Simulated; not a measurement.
1,1-elimination

Start structure (AlH2Br, closed shell), relaxed at PBE0-D4/def2-TZVP:

| atom | x (Å) | y (Å) | z (Å) |
| --- | --- | --- | --- |
| Al1 | -0.1752 | 0.0427 | -0.0859 |
| Br2 | 1.8043 | -0.4386 | 0.8846 |
| H3 | -0.3212 | -0.2491 | -1.6276 |
| H4 | -1.3079 | 0.6451 | 0.8289 |

The step: AlH₂Br ([AlH2][Br]) → AlH + HBr; bonds formed: Br2–H3; bonds broken: Al1–Br2, Al1–H3. Basis: def2-TZVPP and def2-QZVPP; cores frozen in the correlated methods. Filled d shells of the heavier atoms are correlated. The def2 sets are not built for correlating such inner shells, so the correlated values are less sure here. Extrapolation: Hartree–Fock as exp(−7.88 √X), correlation as X^−2.97. Energies below are by CCSD(T) at an estimated basis limit (MP2 extrapolated from triple and quadruple zeta, plus CCSD(T) − MP2 in triple zeta).

Task: What are the electronic barrier and the energy of the step, from the start structure to the end structure? (To be estimated.)

Result: Computed: Barrier 70.61 kcal/mol; step energy 65.19 kcal/mol (uphill); reverse barrier, their difference, 5.42 kcal/mol. Barrier and step energy count from the start structure, the reverse barrier from the end structure.

The saddle point: One imaginary mode of 474i cm⁻¹.
```json
{"pair": "Br2–H3", "start (Å)": "3.30", "saddle (Å)": "1.68", "end (Å)": "1.46"}
{"pair": "Al1–Br2", "start (Å)": "2.26", "saddle (Å)": "2.83", "end (Å)": "3.96"}
{"pair": "Al1–H3", "start (Å)": "1.58", "saddle (Å)": "1.77", "end (Å)": "2.50"}
```

Zero-point energy (harmonic, PBE0-D4): ZPE is 8.85 kcal/mol at the start and 6.26 kcal/mol at the saddle, so the barrier goes from 70.61 to 68.02 kcal/mol.

First-order rate constant out of the start structure at 898 K by transition-state theory, with harmonic vibrational free energies alone and no tunnelling: ΔA‡ = 67.67 kcal/mol, so k = (kB T/h) exp(−ΔA‡/kB T) ≈ 10^-3 s⁻¹ (an order of magnitude at best: rotation, the number of equivalent paths and anharmonicity are left out).

The T1 diagnostic stays at or below 0.012. The restricted Hartree–Fock reference is unstable towards an unrestricted one at one or more of these structures.

Labels in which every atom is bracketed show which atoms are joined, not bond orders.

For scale, one of the runs: CCSD(T)/def2-TZVPP, 118 basis functions, launched by `dft run in.yaml --threads 2 --pin off --events-out ev --progress --plain --max-ram 4352MiB`. The run took about 4.1 s on 2 CPU threads of an Intel Xeon Platinum 8559C (shared host).
